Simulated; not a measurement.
Gas-phase reaction R1 → P1 + P2, each structure at its B3LYP-D3(BJ)/def2-TZVP stationary point, reached from a drawn start (curvature not checked).
R1, F4Re (SMILES [F][Re]([F])([F])[F]) (charge 0, multiplicity 4):
```xyz
5

Re     0.000     0.000     0.000
F      0.899     0.859     1.401
F      0.855    -0.876    -1.418
F     -0.882     0.895    -1.389
F     -0.871    -0.879     1.406
```
P1, F3Re (SMILES [F][Re]([F])[F]) (charge 0, multiplicity 5):
```xyz
4

Re    -0.10896     0.19616    -0.00033
F      1.68532    -0.40104    -0.00660
F     -1.02764     1.84786    -0.00320
F     -0.54862    -1.64298     0.01022
```
P2: F atom, charge 0, multiplicity 2.

P less R. No zero-point or thermal terms; open shells are unrestricted; no spin–orbit coupling. The spin states of the d-block species are the ones drawn and need not be the lowest.

Correlated levels freeze the cores. CBS: X⁻³ extrapolation of the correlation energy, Hartree–Fock from the larger set.

Codes used: unnamed code (Gaussian basis) for Hartree–Fock, density functionals and correlated methods. No computed number here is a measurement. Elements past Kr take the def2 small-core potentials, without spin–orbit coupling.

PBE/def2-TZVPP gives 112.20 kcal/mol for the reaction energy.

### Question
Predict the shift from PBE, with its sign, for: r2SCAN/def2-TZVPP, B3LYP/def2-TZVPP, wB97M-V/def2-TZVPP, B2PLYP/def2-TZVPP, MP2/CBS(def2-TZVPP, def2-QZVPP), MP2/CBS(def2-TZVPP, def2-QZVPP) + ΔCCSD(T)/def2-TZVPP.

### Answer
r2SCAN/def2-TZVPP -7.43; B3LYP/def2-TZVPP -9.76; wB97M-V/def2-TZVPP -10.08; B2PLYP/def2-TZVPP -9.68; MP2/CBS(def2-TZVPP, def2-QZVPP) -5.86; MP2/CBS(def2-TZVPP, def2-QZVPP) + ΔCCSD(T)/def2-TZVPP -12.71 kcal/mol. 0 of 6 lie above PBE; the widest gap is to MP2/CBS(def2-TZVPP, def2-QZVPP) + ΔCCSD(T)/def2-TZVPP.

The program is a quantum-chemistry and plane-wave code.
